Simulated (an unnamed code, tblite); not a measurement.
Removing and adding an electron: cis-WO2(acac)2 (C10H14O6W). The state is a singlet with charge 0. Geometry: PBE-D4/def2-SVP. The unnamed code, gas phase; energy differences of separate SCF runs; the oxidised species was run as a doublet alone; the reduced species was run as a doublet alone.

```xyz
31

W    -0.598    1.852   -0.044
O     0.282    3.260    0.448
O    -2.130    2.452   -0.587
O     1.098    0.535    0.584
C     1.278   -0.176    1.621
C     2.565   -0.962    1.687
C     0.344   -0.246    2.694
C    -0.853    0.474    2.721
C    -1.792    0.397    3.891
O    -1.264    1.260    1.768
H     2.630   -1.614    2.577
H     2.667   -1.572    0.766
H     3.418   -0.253    1.692
H     0.580   -0.884    3.556
H    -1.421   -0.270    4.690
H    -2.784    0.043    3.541
H    -1.949    1.416    4.302
O     0.314    1.683   -1.838
C     0.452    0.765   -2.752
C     1.273    1.202   -3.932
C    -0.097   -0.517   -2.676
C    -0.908   -0.962   -1.592
C    -1.490   -2.354   -1.605
O    -1.191   -0.236   -0.589
H     1.372    0.410   -4.696
H     0.807    2.101   -4.387
H     2.279    1.512   -3.582
H     0.095   -1.209   -3.506
H    -1.144   -2.961   -2.462
H    -2.597   -2.280   -1.635
H    -1.234   -2.866   -0.655
```

In the def2 sets W takes a core potential; there is no spin–orbit coupling. The xTB rows come from tblite. Correlated methods freeze 16 core orbitals; core or outer-core shells of W are correlated, in sets that lack core-valence functions. Single mean-field runs in def2-TZVP are fitted with def2-universal-jkfit. HOMO above LUMO, or a gap near zero within one spin, warns that the state may not be the lowest or that an electron is smeared out.

```tsv
level	−HOMO (eV)	vertical IE (eV)	−LUMO (eV)	vertical EA (eV)	HOMO–LUMO gap (eV)	IE − EA (eV)	remarks
GFN1-xTB	11.01	13.57	8.42	6.22	2.59	7.35	–
GFN2-xTB	9.30	12.21	8.14	5.92	1.16	6.29	–
PBE-D4/def2-TZVP	5.98	8.15	2.93	0.98	3.05	7.16	HOMO above zero (-1 doublet), gap within one spin near zero (+1 doublet), gap within one spin near zero (-1 doublet)
PBE0-D4/def2-TZVP	7.18	8.62	2.10	0.81	5.09	7.81	HOMO above zero (-1 doublet)
B2PLYP/def2-TZVP	–	8.82	–	0.39	–	8.43	test for broken spin undecided (singlet)
```

Relaxing the reduced species (PBE-D4/def2-SVP) changes its energy by -0.07 eV at PBE-D4/def2-TZVP, so the adiabatic electron affinity to this nearest minimum is 1.05 eV. At PBE0-D4/def2-TZVP that geometry lies 0.03 eV above the vertical one, so it gives no adiabatic value. The highest occupied level of the relaxed charge -1 doublet lies above zero (up to 0.88 eV). By energy differences its removal costs 1.05 eV (each at its own geometry, to the charge 0 singlet, at PBE-D4/def2-TZVP); self-interaction error and the lack of diffuse functions both raise the level. The gap within one spin of the relaxed charge -1 doublet nearly closes, so an electron or hole may be smeared out by delocalisation error.     A HOMO above zero means that the electron is unbound at that level or that self-interaction error raises the level; the energy of removing that electron tells which. Raw xTB energy differences between charge states are shifted by several eV; the methods need an empirical correction for them. Sets without diffuse functions give affinities that are too small.

Cost (inputs of 31 atoms): wall time on AMD EPYC 7R13, plus one NVIDIA H100 GPU. For example: PBE-D4/def2-TZVP single point in the unnamed code (4 runs), 6 to 18 s each on one NVIDIA H100 GPU, with 2 threads; PBE0-D4/def2-TZVP single point in the unnamed code (3 runs), 11 to 15 s each on one NVIDIA H100 GPU, with 2 threads. The hosts and some GPUs were shared, so the times are rough. The unnamed code was a development build.
